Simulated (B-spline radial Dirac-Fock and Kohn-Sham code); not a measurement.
X-ray scattering factor of Hs⁹⁸⁺

System: Hs⁹⁸⁺, configuration 1s2 2s2 2p6 (predicted ground configuration).

Model: configuration-average Dirac-Fock orbitals. Program: a radial atomic solver. f₀ is the Fourier transform of the spherical electron density, S the Waller-Hartree incoherent function, and s = sin θ/λ.

```tsv
s (Å⁻¹)	f₀	S
0	10.000	0.000
0.05	10.000	0.000
0.1	9.999	0.002
0.15	9.997	0.004
0.2	9.995	0.006
0.25	9.992	0.010
0.3	9.988	0.014
0.35	9.984	0.020
0.4	9.979	0.026
0.45	9.973	0.032
0.5	9.967	0.040
0.6	9.953	0.058
0.7	9.936	0.078
0.8	9.916	0.102
0.9	9.894	0.129
1	9.870	0.158
1.1	9.843	0.191
1.2	9.813	0.227
1.4	9.747	0.306
1.6	9.672	0.397
1.8	9.587	0.498
2	9.494	0.608
2.5	9.226	0.921
3	8.914	1.280
3.5	8.565	1.671
4	8.187	2.085
5	7.378	2.940
6	6.548	3.778
```

f₀ starts at the number of electrons, 10. The sum of ⟨r²⟩ over the electrons is 0.01782 bohr².

Values without a named source are computed, but for edge energies of neutral atoms, which are taken from tables.
